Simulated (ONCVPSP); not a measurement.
## Before and after: ONCV potential for astatine

ONCVPSP 4.0.1 input, shortened (lines: element, Z, core and valence counts, functional; n l f; lmax; l rc ep ncon nbas qcut; lloc lpopt rc5 dvloc0; l nproj debl; icmod fcfact rcfact), PBE, fully relativistic:

```
  At 85.00   10    5        4      upf
    1    0    2.00
    2    0    2.00
    2    1    6.00
    3    0    2.00
    3    1    6.00
    3    2   10.00
    4    0    2.00
    4    1    6.00
    4    2   10.00
    4    3   14.00
    5    0    2.00
    5    1    6.00
    5    2   10.00
    6    0    2.00
    6    1    4.50
    2
    0    1.35    0.00    3    7   11.00
    1    1.25    0.00    4    7   11.20
    2    1.65    0.00    4    9   10.70
    4    5    0.90    4.00
    0    2    2.10
    1    2    2.20
    2    2    2.10
    3    4.25    1.25
```

Open shells are filled in proportion to 2j + 1.

Change: s: qcut 9.2; p: qcut 9.4; d: qcut 9.

Cutoffs: the cutoffs (Ha) at which the residual kinetic energy of the hardest occupied pseudo-wave falls to 1 and 0.1 mHa per electron; they do not see the model core or the augmentation charge, which bear on the density cutoff. Errors are all-electron minus pseudo energies relative to the spin-unpolarised reference configuration.

**Question.** What does the change do?

**Answer.** The potential gets neither clearly harder nor softer (47 Ha and 54 Ha → 38 Ha and 57 Ha); the p channel sets the loose cutoff, while the largest relative change is in s, which becomes softer; of the 4 tests that both files solve, the error grows in 0 and shrinks in 1 by more than 15 % and 0.3 meV (median size 1.0 → 0.9 meV); neither file shows a bound ghost.

```tsv
quantity	base	changed
cutoff, loose	47 Ha	38 Ha
cutoff, tight	54 Ha	57 Ha
loose cutoff by channel	s 42 Ha, p 47 Ha, d 33 Ha	s 32 Ha, p 38 Ha, d 30 Ha
bound ghosts	none	none
GHOST(+) flags under 300 eV	s at 119.7 eV	s at 100.5 eV
error for 5s2 5p6 5d10 6s2 6p5, meV [ΔE -4.37 eV]	-0.4	-0.4
error for 5s2 5p6 5d10 6s2 6p4, meV [ΔE 6.33 eV]	+0.5	+0.5
error for 5s2 5p6 5d10 6s2 6p3, meV [ΔE 25.26 eV]	+1.5	+1.4
error for 5s2 5p6 5d10 6s2 6p1, meV [ΔE 90.58 eV]	+3.6	+2.8
s: phases at 1.37 bohr within 0.05 rad from the reference energy up to (Ha; the scan ends near 5)	4.2	3.2
p3/2: phases at 1.27 bohr within 0.05 rad from the reference energy up to (Ha; the scan ends near 5)	to the end of the scan	to the end of the scan
p1/2: phases at 1.27 bohr within 0.05 rad from the reference energy up to (Ha; the scan ends near 5)	to the end of the scan	to the end of the scan
d5/2: phases at 1.67 bohr within 0.05 rad from the reference energy up to (Ha; the scan ends near 5)	to the end of the scan	to the end of the scan
d3/2: phases at 1.67 bohr within 0.05 rad from the reference energy up to (Ha; the scan ends near 5)	to the end of the scan	to the end of the scan
rms error of d²Exc/dni dnj with the model core, mHa	4.35	4.03
```

Timing: of two timed runs behind this, the shorter needed 8.2 s of wall time and the longer 8.3 s, on one thread (processor not recorded).
